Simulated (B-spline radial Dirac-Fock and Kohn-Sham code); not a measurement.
## X-ray lines that fill the L2 vacancy in Sg⁵⁺

System: the Sg⁵⁺ ion in the configuration [Rn] 5f14 6d1 (predicted ground configuration).

Method: independent-particle rates on relativistic LDA orbitals of the hole state (multipoles up to L = 3, Coulomb Auger matrix elements, transition energies from Dirac-Fock). Computed with a radial B-spline solver.

```tsv
line	multipole	energy (eV)	width (meV)	share (%)
L2-L3	M1	7869.1	2.63	0.0306
L2-M1	E1	23058.4	188	2.19
L2-M3	E2	25426.8	12.3	0.143
L2-M4	E1	26150.9	6300	73.4
L2-N1	E1	29341.6	54.1	0.630
L2-N3	E2	30098.0	4.13	0.0481
L2-N4	E1	30447.5	1600	18.6
L2-N6	E2	30999.1	13.9	0.161
L2-O1	E1	31185.0	15.8	0.184
L2-O4	E1	31569.0	379	4.41
L2-P1	E1	31693.6	3.52	0.0410
L2-O6	E2	31756.8	2.63	0.0306
L2-P4	E1	31792.6	4.92	0.0573
```

The listed lines hold 100.0 % of the radiative rate. The radiative width is 8.58 eV in the length form and 8.83 eV in the velocity form; the two differ because the transition energies are not eigenvalue differences of the potential that gave the orbitals.
